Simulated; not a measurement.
The nuclear charge of the francium ion Fr2+ is varied continuously with 85 electrons held in [Hg] 6p5. All-electron calculation, non-relativistic Kohn-Sham, TPSS, spin-polarised, spherical densities, point nucleus; open shells are filled with parallel spins first (spin-orbit coupling, left out, can overturn this in heavy ions); meta-GGA in the generalised Kohn-Sham scheme; relativity is left out, which matters for an element this heavy. Program: a radial shooting solver on a logarithmic mesh with Libxc functionals. By the Hellmann-Feynman theorem dE/dZ = E(electron-nucleus)/Z, the electronic potential at the nucleus.

| Z | E (hartree) | E(electron-nucleus)/Z (hartree) | HOMO | e(HOMO) (eV) | <r> HOMO (bohr) |
|---|---|---|---|---|---|
| 86.5 | -22172.9039 | -608.583 | 6p | -20.742 | 2.303 |
| 86.75 | -22325.3339 | -610.857 | 6p | -23.430 | 2.255 |
| 87 | -22478.3322 | -613.129 | 6p | -26.201 | 2.210 |
| 87.25 | -22631.8984 | -615.400 | 6p | -29.052 | 2.167 |
| 87.5 | -22786.0322 | -617.670 | 6p | -31.982 | 2.128 |
| 87.75 | -22940.7333 | -619.938 | 6p | -34.989 | 2.090 |
| 88 | -23096.0014 | -622.206 | 6p | -38.070 | 2.055 |

The central difference of E at Z = 87 is -613.129 hartree, to compare with the third column; the second derivative is -9.09 hartree.

Timing: 7 timed runs behind this needed 0.2 to 0.22 s of wall time each (median 0.21 s), on one thread (processor not recorded).
